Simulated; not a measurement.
Reactions of `F[SiH2][SbH2]`.

Calculated with an electronic-structure code (gas phase, PBE0-D4/def2-TZVP geometries, no zero-point term in ΔE). CCSD(T)/CBS adds triple-zeta CCSD(T) − MP2 to the extrapolated MP2 energy (def2 sets, frozen cores). This one scheme is used for every species, atoms too. Functionals use def2-TZVPP. No spin–orbit coupling; open shells (•) take unrestricted orbitals. Spin–orbit coupling would lower the free atoms: a little for F, Si. def2 core potentials past Kr. For Sb, Se outer-core shells are correlated without core-valence functions, so the limit isn't a true one: a few kJ/mol of doubt a bond, and 10 to 20 or more in all where bonds break to atoms. Scalar relativity is left out up to krypton. One conformer a species, not always the lowest.

| reaction | B2PLYP (kcal/mol) | PBE0-D4 (kcal/mol) | ωB97X-V (kcal/mol) |
| --- | --- | --- | --- |
| `F[SiH2][SbH2]` → `[F][SbH][SiH3]` | 24.3 | 23.7 | 23.1 |
| `F[SiH2][SbH2]` + CH₃SH → `C[S][SbH2]` + `F[SiH3]` | -3.6 | -1.8 | -2.7 |
| `F[SiH2][SbH2]` + `C=N` → `C=N[SiH2][SbH2]` + H–F | 21.3 | 18.4 | 21.2 |
| `F[SiH2][SbH2]` + `C=NO` → `C=N[SiH2][SbH2]` + `OF` | 81.0 | 79.1 | 80.0 |
| `F[SiH2][SbH2]` + H₂ → `[SiH3][SbH2]` + H–F | 24.6 | 22.0 | 24.2 |
| `F[SiH2][SbH2]` + `Cl[SiH2][SeH]` → `Cl[SiH2][SbH2]` + `F[SiH2][SeH]` | -3.2 | -3.3 | -3.1 |
| `F[SiH2][SbH2]` → F• + 4 H• + Sb• + Si• | 463.8 | 461.8 | 477.4 |
| `F[SiH2][SbH2]` + `O[SiH2]O` → `O[SiH2]O[SiH2]F` + stibine | -25.2 | -21.1 | -24.5 |
| `F[SiH2][SbH2]` + `[AlH2][SH]` → `F[SiH2][S][AlH2]` + stibine | -10.5 | -10.1 | -11.1 |
| `F[SiH2][SbH2]` + `O[SiH2]S` → `O[SiH2]S[SiH2]F` + stibine | -10.0 | -9.8 | -10.7 |

Q: Give the CCSD(T)/CBS values in the same order. (Best estimate.)

A: the program gave: 24.4, -3.6, 19.3, 81.0, 23.7, -3.3, 474.1, -23.9, -10.4, -10.0 kcal/mol.

Largest T1 diagnostic: 0.014, for `C=N[SiH2][SbH2]`.

Wall-clock times of runs on species here (2 to 10 atoms): PBE0-D4/def2-TZVPP single point (22 runs), 0.05 to 6 s each; wB97X-V/def2-TZVPP single point (22 runs), 0.15 to 13 s each; PBE0-D4/def2-TZVP relaxation (22 runs), 0.15 to 77 s each; CCSD(T)/def2-TZVPP single point (22 runs), 0.1 s to 2.6 min each; PBE0-D4/def2-TZVP vibrational analysis (21 runs), 0.15 s to 2.3 min each. They ran on 2 to 4 threads of various AMD EPYC, Arm Neoverse and Intel Xeon processors (where recorded). Some hosts were shared, and the program was a development build.
